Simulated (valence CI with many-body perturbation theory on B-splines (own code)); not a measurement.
## E1 transitions of Ts⁸⁴⁺

Computed by configuration interaction combined with many-body perturbation theory (CI+MBPT): five valence electrons over a frozen Dirac-Fock core [Ar] 3d10, radial functions for each j: 9 s, 9 p, 8 d, 6 f, 3 g, 1 h, with the one-electron correlation potential Σ1, the two-electron term Σ2, the three-electron term Σ3, Breit, model QED; selected CI, second order for the rest (own B-spline code, finite nucleus).

The last digits are not significant, and no measured levels were compared; by estimate large intervals hold to a few tenths of a per cent, small ones and those within an open d or f shell to about a per cent. Among the levels kept, up to 630 cm⁻¹ of a level comes from second order outside the variational space, and about a tenth of that is noise between levels of different J, which matters for small intervals. The start configuration was taken from a lighter ion of the sequence.

Lines 151 to 200 of 252 in falling wavelength, among levels below 2173.9 eV, chosen from the strongest by gf and those to the six lowest levels. Wavelengths and rates use the calculated energies. Electric multipoles are in the length gauge, E1 and E2 with the static RPA response of the core. Weak lines are less certain than strong ones. Lines between different terms over intervals too small for the method are left out, as are lines whose strength nearly cancels. The highest levels of a list are the least certain.

Levels are named by their leading jj configuration (3d3/2^4 stands for four electrons in 3d with j = 3/2), which in mixed levels can hold well under half, so a name can repeat and another be missing. Letters in brackets count levels of one name in rising energy.

```csv
λ vac (Å),Upper,Lower,A (s⁻¹),S (a.u.)
21.00,(4s^2 4p1/2 4d3/2 4d5/2) J=5/2 [b],(4s^2 4p1/2 4p3/2 4d3/2) J=5/2 [a],1.01e+11,2.78e-03
20.95,(4s^2 4p1/2 4p3/2 4d3/2) J=5/2 [a],(4s^2 4p1/2^2 4f7/2) J=7/2,1.10e+07,3.00e-07
20.94,(4s^2 4p1/2 4d3/2 4d5/2) J=7/2 [b],(4s^2 4p1/2 4p3/2 4d3/2) J=7/2,2.13e+11,7.72e-03
20.60,(4s^2 4p1/2 4p3/2 4d3/2) J=7/2,(4s^2 4p1/2^2 4f7/2) J=7/2,1.04e+08,3.58e-06
20.59,(4s^2 4p1/2 4d3/2 4d5/2) J=7/2 [b],(4s^2 4p1/2 4p3/2 4d3/2) J=5/2 [a],1.97e+11,6.79e-03
20.55,(4s 4p1/2^2 4p3/2^2) J=3/2,(4s^2 4p1/2^2 4f5/2) J=5/2,2.81e+07,4.81e-07
19.67,(4s^2 4p1/2 4p3/2 4d3/2) J=5/2 [b],(4s^2 4p1/2^2 4f7/2) J=7/2,3.01e+07,6.78e-07
18.64,(4s^2 4p1/2 4p3/2 4d3/2) J=5/2 [a],(4s^2 4p1/2^2 4f5/2) J=5/2,8.11e+06,1.56e-07
18.58,(4s^2 4p1/2 4p3/2 4d3/2) J=3/2 [a],(4s^2 4p1/2^2 4f5/2) J=5/2,3.60e+08,4.55e-06
18.36,(4s^2 4p1/2 4p3/2 4d3/2) J=7/2,(4s^2 4p1/2^2 4f5/2) J=5/2,2.80e+09,6.85e-05
18.09,(4s^2 4p1/2 4p3/2^2) J=3/2,(4s^2 4p1/2^2 4d5/2) J=5/2,6.20e+06,7.24e-08
17.86,(4s^2 4p1/2 4p3/2^2) J=5/2,(4s^2 4p1/2^2 4d5/2) J=5/2,1.21e+09,2.03e-05
17.61,(4s^2 4p1/2 4p3/2 4d3/2) J=5/2 [b],(4s^2 4p1/2^2 4f5/2) J=5/2,1.67e+08,2.71e-06
17.51,(4s^2 4p1/2 4p3/2 4d3/2) J=3/2 [b],(4s^2 4p1/2^2 4f5/2) J=5/2,6.64e+08,7.04e-06
15.45,(4s^2 4p1/2 4p3/2 4d5/2) J=7/2 [a],(4s^2 4p1/2^2 4f7/2) J=7/2,2.49e+06,3.62e-08
15.25,(4s^2 4p1/2 4p3/2 4d5/2) J=9/2,(4s^2 4p1/2^2 4f7/2) J=7/2,2.17e+09,3.80e-05
15.12,(4s^2 4p1/2 4p3/2 4d5/2) J=5/2 [a],(4s^2 4p1/2^2 4f7/2) J=7/2,7.05e+07,7.22e-07
14.83,(4s^2 4p1/2 4p3/2 4d5/2) J=5/2 [b],(4s^2 4p1/2^2 4f7/2) J=7/2,6.52e+07,6.30e-07
14.76,(4s^2 4p1/2 4p3/2 4d5/2) J=7/2 [b],(4s^2 4p1/2^2 4f7/2) J=7/2,1.12e+09,1.42e-05
14.38,(4s 4p1/2^2 4d3/2^2) J=3/2,(4s^2 4p1/2 4p3/2^2) J=3/2,1.02e+05,6.00e-10
14.20,(4s 4p1/2^2 4d3/2^2) J=5/2,(4s^2 4p1/2 4p3/2^2) J=3/2,2.22e+07,1.88e-07
14.16,(4s^2 4p1/2 4p3/2 4d5/2) J=7/2 [a],(4s^2 4p1/2^2 4f5/2) J=5/2,7.14e+07,8.00e-07
13.97,(4s 4p1/2^2 4d3/2^2) J=1/2,(4s^2 4p1/2 4p3/2^2) J=3/2,1.67e+07,4.51e-08
13.93,(4s^2 4p1/2 4p3/2 4d5/2) J=3/2 [a],(4s^2 4p1/2^2 4f5/2) J=5/2,7.18e+08,3.84e-06
13.88,(4s^2 4p1/2 4p3/2 4d5/2) J=5/2 [a],(4s^2 4p1/2^2 4f5/2) J=5/2,6.75e+09,5.34e-05
13.63,(4s^2 4p1/2 4p3/2 4d5/2) J=5/2 [b],(4s^2 4p1/2^2 4f5/2) J=5/2,3.28e+09,2.46e-05
13.61,(4s^2 4p1/2 4p3/2^2) J=3/2,(4s^2 4p1/2^2 4d3/2) J=3/2,1.53e+06,7.60e-09
13.57,(4s^2 4p1/2 4p3/2 4d5/2) J=7/2 [b],(4s^2 4p1/2^2 4f5/2) J=5/2,1.67e+09,1.65e-05
13.50,(4s^2 4p1/2 4p3/2 4d5/2) J=3/2 [b],(4s^2 4p1/2^2 4f5/2) J=5/2,3.08e+08,1.50e-06
13.48,(4s^2 4p1/2 4p3/2^2) J=5/2,(4s^2 4p1/2^2 4d3/2) J=3/2,1.89e+10,1.37e-04
13.28,(4s^2 4p1/2 4p3/2^2) J=1/2,(4s^2 4p1/2^2 4d3/2) J=3/2,3.94e+07,9.11e-08
13.24,(4s^2 4p1/2^2 5s) J=1/2,(4s^2 4p1/2 4p3/2^2) J=3/2,4.09e+07,9.36e-08
10.80,(4s 4p1/2^2 4d3/2^2) J=5/2,(4s^2 4p1/2^2 4f7/2) J=7/2,5.08e+09,1.89e-05
10.24,(4s 4p1/2^2 4d3/2^2) J=3/2,(4s^2 4p1/2^2 4f5/2) J=5/2,1.08e+09,2.29e-06
10.15,(4s 4p1/2^2 4d3/2^2) J=5/2,(4s^2 4p1/2^2 4f5/2) J=5/2,7.37e+09,2.28e-05
10.12,(4s 4p1/2^2 4p3/2 4d3/2) J=5/2 [a],(4s^2 4p1/2^2 4d5/2) J=5/2,1.61e+09,4.94e-06
10.11,(4s 4p1/2^2 4p3/2 4d3/2) J=3/2 [a],(4s^2 4p1/2^2 4d5/2) J=5/2,2.77e+08,5.65e-07
10.03,(4s 4p1/2^2 4p3/2 4d3/2) J=7/2,(4s^2 4p1/2^2 4d5/2) J=5/2,1.78e+11,7.07e-04
9.891,(4s 4p1/2^2 4p3/2 4d3/2) J=3/2 [b],(4s^2 4p1/2^2 4d5/2) J=5/2,1.94e+10,3.71e-05
9.837,(4s 4p1/2^2 4p3/2 4d3/2) J=5/2 [b],(4s^2 4p1/2^2 4d5/2) J=5/2,1.48e+10,4.18e-05
9.333,(4s^2 4p1/2 4d3/2^2) J=5/2,(4s^2 4p1/2^2 4d5/2) J=5/2,7.05e+08,1.70e-06
9.033,(4s^2 4p1/2 4d3/2^2) J=3/2,(4s^2 4p1/2^2 4d5/2) J=5/2,2.17e+10,3.16e-05
8.542,(4s 4p1/2^2 4p3/2 4d3/2) J=5/2 [a],(4s^2 4p1/2^2 4d3/2) J=3/2,2.07e+11,3.81e-04
8.541,(4s 4p1/2^2 4p3/2 4d5/2) J=5/2 [a],(4s^2 4p1/2^2 4d5/2) J=5/2,6.58e+12,1.21e-02
8.538,(4s 4p1/2^2 4p3/2 4d3/2) J=3/2 [a],(4s^2 4p1/2^2 4d3/2) J=3/2,1.86e+12,2.28e-03
8.532,(4s 4p1/2^2 4p3/2 4d3/2) J=1/2 [a],(4s^2 4p1/2^2 4d3/2) J=3/2,6.07e+10,3.72e-05
8.521,(4s 4p1/2^2 4p3/2^2) J=5/2,(4s^2 4p1/2^2 4p3/2) J=3/2,9.38e+12,1.72e-02
8.490,(4s 4p1/2^2 4p3/2 4d5/2) J=7/2 [a],(4s^2 4p1/2^2 4d5/2) J=5/2,2.90e+12,7.01e-03
8.472,(4s 4p1/2^2 4p3/2 4d5/2) J=3/2 [a],(4s^2 4p1/2^2 4d5/2) J=5/2,4.60e+12,5.53e-03
8.425,(4s 4p1/2^2 4p3/2 4d5/2) J=7/2 [b],(4s^2 4p1/2^2 4d5/2) J=5/2,3.00e+13,7.08e-02
```

The calculation behind this needed 5.6 min of wall time on one thread of Intel Xeon Platinum 8259CL (Skylake/Cascade Lake). The host was shared with other jobs, which can slow a run.
